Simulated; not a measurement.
`C[SiH](F)[SiH2]F` → `C[SiH](F)F` + `[SiH2]` at 500 K and 1 bar (silylene formation by 1,1-elimination).

Computed with an electronic-structure code on PBE0-D4/def2-TZVP structures; ΔE is electronic, products minus reactants. CBS: MP2 limit from def2 TZ/QZ plus the TZ coupled-cluster correction, frozen cores. This one scheme is used for every species. One conformer a species, not always the lowest.

```
           species  CCSD(T)/CBS energy (Eh)  H − E (kJ/mol)  S (J/(mol·K))
`C[SiH](F)[SiH2]F`               -819.53717           232.2          445.8
      `C[SiH](F)F`               -529.27654           171.3          356.1
          `[SiH2]`               -290.19011            48.0          226.5
```

H − E and S are ideal-gas, rigid-rotor, harmonic terms from PBE0-D4/def2-TZVP, for one conformer and one mirror image of each species. 1 Eh = 2625.50 kJ/mol, R = 8.31446 J/(mol·K).

Problem. By hand: ΔE, ΔH, ΔS and ΔG.

Solution. ΔE = (-529.27654) + (-290.19011) − (-819.53717) = 0.07052 Eh = 185.2 kJ/mol. Δ(H − E) = 171.3 + 48.0 − 232.2 = -12.9, so ΔH = 172.3 kJ/mol. ΔS = 356.1 + 226.5 − 445.8 = 136.8 J/(mol·K). ΔG = 172.3 − 500 × (136.8)/1000 = 103.9 kJ/mol.

Problem. By hand: the equilibrium constant, and the temperature at which ΔG would vanish if ΔH and ΔS stayed fixed.

Solution. log₁₀ K = −ΔG/(RT ln 10) = -10.9. ΔG = 0 at ΔH/ΔS = 1260 K.

The number of gas molecules changes by +1, which sets the sign of ΔS. A doubt of 5 kJ/mol in ΔE shifts log₁₀ K by 0.5 here. Other conformers and mirror images would add mixing entropy, several J/(mol·K) or more a flexible species. Modes under 60 cm⁻¹, often nearly free rotors, make the harmonic entropy too high. These are equilibria of isolated gas molecules and say nothing of rates. Largest T1 diagnostic: 0.014 (customary marks: 0.02 for closed shells, 0.045 for open ones).

Wall times of runs on species here (3 to 11 atoms): PBE0-D4/def2-TZVP relaxation (3 runs), 1.3 to 25 s each; PBE0-D4/def2-TZVP vibrational analysis (3 runs), 0.9 s to 2.2 min each. They ran on 2 to 4 threads of AMD EPYC 7R13 or Arm Neoverse V1 (where recorded). Some hosts were shared, so the times are rough. The program was a development build.
